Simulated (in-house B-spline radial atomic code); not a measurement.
Settings and results of a run for the radon ion Rn³⁺. Method: scalar-relativistic (X2C) PW91, spin-polarised, spherical fractional occupations, Fermi nucleus of rms radius 5.6915 fm. Calculated with a B-spline radial code for spherical atoms.

Command:
```bash
python run_scf.py task.json out
```
Settings (nuclear radius in fm, mass in u):
```
Z                86
configuration    [Xe] 4f14 5d10 6s2 6p3
hamiltonian      x2c
method           pw91,pw91
spin_polarised   True
nucleus          fermi
rms_radius       5.6915
atomic_mass      222.01758
speed_of_light   137.035999084
```

Output (hartree, bohr):
```
 radial grid: 77 intervals, B-splines of order 8, outer radius 51.8919 bohr

 iter        energy (Eh)    residual
    1      -23560.744748    1.05e+00
    2      -23562.461073    8.53e-02
    3      -23562.671299    3.24e-02
    4      -23562.689525    1.41e-02
    5      -23562.691087    3.04e-03
    6      -23562.691361    8.01e-04
    7      -23562.691373    4.96e-05
    8      -23562.691373    1.88e-05
    9      -23562.691373    1.01e-06
   10      -23562.691373    6.44e-08

 total energy                    -23562.69137
 kinetic                           27951.9300
 electron-nucleus                 -59988.5037
 Hartree                            8905.1862
 exchange-correlation               -431.3039

 orbital      occ     eigenvalue          <r>       <r^2>       <1/r>       r_max
 1s up      1.000     -3609.1481    0.0141439 0.000285827     123.884    0.008085
 1s down    1.000     -3609.1449    0.0141439 0.000285827     123.884    0.008085
 2s up      1.000      -658.0071     0.062306   0.0046682     29.3725     0.05322
 2s down    1.000      -658.0057     0.062306   0.0046682     29.3724     0.05322
 2p up      3.000      -561.7581    0.0572487  0.00402953     22.6496     0.04412
 2p down    3.000      -561.7558    0.0572487  0.00402954     22.6496     0.04412
 3s up      1.000      -162.2882     0.162551   0.0303845     10.4588      0.1509
 3s down    1.000      -162.2863     0.162551   0.0303845     10.4588      0.1509
 3p up      3.000      -134.9119     0.164908   0.0316619      8.7004      0.1514
 3p down    3.000      -134.9098     0.164908   0.0316619     8.70037      0.1514
 3d up      5.000      -107.0918     0.150506   0.0265045     7.96176      0.1238
 3d down    5.000      -107.0899     0.150506   0.0265043     7.96176      0.1238
 4s up      1.000       -39.5682     0.356647    0.143726     4.38183      0.3381
 4s down    1.000       -39.5650     0.356642    0.143721     4.38182      0.3381
 4p up      3.000       -30.5407     0.380407    0.164551     3.74205      0.3571
 4p down    3.000       -30.5374     0.380392    0.164535     3.74214      0.3571
 4d up      5.000       -20.1842     0.398911    0.183494     3.32643      0.3626
 4d down    5.000       -20.1805     0.398878    0.183461     3.32665      0.3626
 5s up      1.000        -8.5272     0.769635     0.66288     1.85192      0.7209
 5s down    1.000        -8.5184     0.769588    0.662675     1.85172       0.721
 5p up      3.000        -5.8716     0.868234    0.847802     1.56049       0.799
 5p down    3.000        -5.8625     0.867356    0.845597      1.5614      0.7992
 4f up      7.000        -9.1051     0.407406    0.196533     2.94974      0.3209
 4f down    7.000        -9.1011     0.407338     0.19646     2.95011      0.3209
 5d up      5.000        -2.8429      1.07443     1.31977     1.22473      0.9357
 5d down    5.000        -2.8238      1.06639     1.29755     1.23251      0.9347
 6s up      1.000        -1.9028      1.78321     3.54304    0.736002       1.627
 6s down    1.000        -1.8197       1.7694     3.49803    0.746305       1.608
 6p up      3.000        -1.3149      2.14869     5.15493    0.593873       1.941
```


One-electron X2C: radii and densities carry no picture-change correction, so inner-shell <1/r> comes out high (for 1s by about 2 % at Z = 33, 5 % at 54, 10 % at 75, 30 % at 118) and <r> low.

Timing: the calculation behind this took 0.34 s of wall time on one thread (processor not recorded).
